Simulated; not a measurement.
Start from `C[N](C)[Sn]([F])([F])[F]` and change one atom or group to get `[F][Sn]([F])([F])[SiH3]`.

PBE0-D4/def2-TZVP geometries, multiplicity 1. Each molecule was computed in one conformer, which needn't be the lowest.

Elements past krypton have def2 core potentials.

| property | `C[N](C)[Sn]([F])([F])[F]` |
| --- | --- |
| HOMO–LUMO gap (PBE0/def2-TZVPP) / eV | 5.18 |
| LUMO energy (B3LYP/def2-TZVPP) / eV | -2.65 |
| LUMO energy (ωB97M-V/def2-TZVPP) / eV | -0.20 |
| HOMO–LUMO gap (ωB97M-V/def2-TZVPP) / eV | 9.58 |
| size of the dipole moment (PBE/def2-TZVPP) / D | 4.14 |
| ideal-gas entropy at 298 K and 1 bar (rigid rotor, harmonic PBE0-D4/def2-TZVP) / J/(mol·K) | 428 |

(1) What does the change do to each property? (An estimate is asked.)

## Answers

(1) The program gave:
```
                                                                                  property  `[F][Sn]([F])([F])[SiH3]`  shift
                                                      HOMO–LUMO gap (PBE0/def2-TZVPP) / eV                       7.64   2.46
                                                       LUMO energy (B3LYP/def2-TZVPP) / eV                      -2.28   0.37
                                                     LUMO energy (ωB97M-V/def2-TZVPP) / eV                      -0.04   0.16
                                                   HOMO–LUMO gap (ωB97M-V/def2-TZVPP) / eV                      11.65   2.07
                                            size of the dipole moment (PBE/def2-TZVPP) / D                       5.26   1.12
ideal-gas entropy at 298 K and 1 bar (rigid rotor, harmonic PBE0-D4/def2-TZVP) / J/(mol·K)                        383    -45
```

With PBE0 the HOMO falls by 2.16 eV and the LUMO rises by 0.32 eV, so the gap widens by about 2.48 eV. PBE moves the HOMO by -2.17 eV and ωB97M-V by -1.91 eV. The zero-point energy changes by -150.0 kJ/mol with -15 modes. Dipoles are sizes alone; their direction can turn. Modes under 60 cm⁻¹, often nearly free rotors, make the harmonic entropy too high.

B3LYP here is the variant with VWN-RPA as its local correlation; programs differ in this.

Wall-clock times of runs on species here (8 to 13 atoms): PBE0-D4/def2-TZVPP single point (2 runs), 1.9 to 10 s each on 2 to 4 threads, plus one NVIDIA H100 GPU for one of the runs; B97M-V/def2-TZVPP single point (2 runs), 4.7 to 12 s each on 2 to 4 threads, plus one NVIDIA H100 GPU for one of the runs; PBE0-D4/def2-TZVP relaxation (2 runs), 12 to 23 s each on 2 to 4 threads, plus one NVIDIA H100 GPU for one of the runs; PBE0-D4/def2-TZVP vibrational analysis (2 runs), 85 s to 1.9 min each on 2 to 4 threads, plus one NVIDIA H100 GPU for one of the runs. They ran on AMD EPYC 7R13 or Intel Xeon Platinum 8375C. The hosts and some GPUs were shared, and the program was a development build.
